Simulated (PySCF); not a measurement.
Level of theory: PySCF 2.14.0 with ωB97X-D3(BJ)/def2-TZVP // PBE0-D3(BJ)/def2-TZVP. All species are isolated molecules in the gas phase. One relaxed conformer stands for a flexible species; it need not be the lowest. Excitations are Tamm–Dancoff values on a coarser integration grid. The basis has no diffuse functions, so Rydberg states are missing or too high.

Reference species (SMILES): `C=[SiH][SiH2][SiH3]` (C–Si–Si–Si torsion 111°) (neutral, multiplicity 1).

| Item | Result |
|---|---|
| S1 excitation (TDA) | 5.18 eV |
| T1 excitation (TDA) | 2.58 eV |

Changed species: `[SiH2]=C([SiH3])[SiH3]`.

Problem. Give the shifts of the S1 excitation (TDA) and T1 excitation (TDA).

Solution. the S1 excitation (TDA) falls by 0.06 eV, to 5.12 eV; the T1 excitation (TDA) rises by 0.43 eV, to 3.01 eV.
